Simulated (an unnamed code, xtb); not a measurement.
# Two structures of CH2AlInO

Structure a: a singlet given by its coordinates. Structure b: a singlet given by its coordinates. Both are isolated molecules in the gas phase, relaxed with r2SCAN-D4/def2-SVP.

a (Å):

```yaml
atoms:
  - { symbol: C, position_ang: [-0.0775, -0.4260, 1.1376] }
  - { symbol: Al, position_ang: [-0.6383, 1.4468, 1.8425] }
  - { symbol: In, position_ang: [-1.8678, -1.5759, -0.4979] }
  - { symbol: O, position_ang: [-1.3808, 0.1503, 0.7175] }
  - { symbol: H, position_ang: [0.6620, -0.5156, 0.3242] }
  - { symbol: H, position_ang: [-0.1623, -1.3131, 1.7874] }
```

Close contacts (Å): C1–Al2 2.08, C1–In3 2.68, C1–O4 1.49, Al2–O4 1.87, In3–O4 2.17, C1–H5 1.10, C1–H6 1.10.

b (Å):

```
atom    x (Å)    y (Å)    z (Å)
   C   0.3872  -0.1573  -0.8380
  Al   2.3597  -1.0772   0.1994
  In  -1.2629   0.7888   0.5147
   O   0.8202  -0.2645   0.5825
   H   1.0144   0.5158  -1.4464
   H   0.1784  -1.1293  -1.3158
```

Close contacts (Å): C1–Al2 2.41, C1–In3 2.33, C1–O4 1.49, Al2–O4 1.78, In3–O4 2.34, C1–H5 1.10, C1–H6 1.10.

Energies in hartree; the thermal terms are from r2SCAN-D4/def2-SVP harmonic frequencies (ideal gas, rigid rotor, one conformer each, 298.15 K, 1 atm) and include the zero-point energy:

|  | a | b |
| --- | --- | --- |
| E, CCSD(T)/def2-TZVP | −545.851743 | −545.855295 |
| zero-point energy | 0.028564 | 0.028330 |
| H(298 K) − E | 0.034974 | 0.034926 |
| G(298 K) − E | −0.002219 | −0.002752 |

Work out ΔE, ΔE₀, ΔH and ΔG for a → b in kcal/mol (1 Eh = 627.51 kcal/mol) and the equilibrium ratio [b]/[a].

1. ΔE = −545.855295 − (−545.851743) = −0.003552 Eh = −2.23 kcal/mol.
2. ΔE₀ = ΔE + ΔZPE = −0.003552 + (−0.000234) Eh = −2.38 kcal/mol.
3. ΔH = ΔE + (−0.000048) Eh = −2.26 kcal/mol.
4. ΔG = ΔE + (−0.000533) Eh = −2.56 kcal/mol, so ΔS = (ΔH − ΔG)/T = +4.3 J/(mol K).
5. kT = 0.9442 mEh, so K = [b]/[a] = exp(−ΔG/kT) = exp(+4.33) ≈ 76.

Structure b is favoured at this temperature. An error of 1 kcal/mol in ΔG would change K by a factor of 5.4. r2SCAN-D4/def2-SVP found them nearly level. GFN2-xTB, r2SCAN-D4/def2-SVP//GFN2-xTB gave ΔE the other sign. Mirror images and further conformers aren't counted.

Other levels gave ΔE = +2.2 (GFN2-xTB); −9.6 (HF/STO-3G, GFN2-xTB geometries); +1.4 (r2SCAN-D4/def2-SVP//GFN2-xTB); +0.3 (r2SCAN-D4/def2-SVP); −2.9 (HF/def2-TZVP); −2.0 (MP2/def2-TZVP) kcal/mol. The correlated steps freeze 11 core orbitals; the filled d shell of In is correlated, in a basis made for valence electrons. Atoms past krypton carry core potentials in the def2 sets, without spin–orbit terms. Programs: unnamed code, xtb 6.7.1.

Wall times with 6 atoms in the input: unnamed code (10 runs), 0.3 to 50 s each. They ran on 2 threads of Arm Neoverse V2. The hosts were shared with other jobs. The unnamed code was a development build.
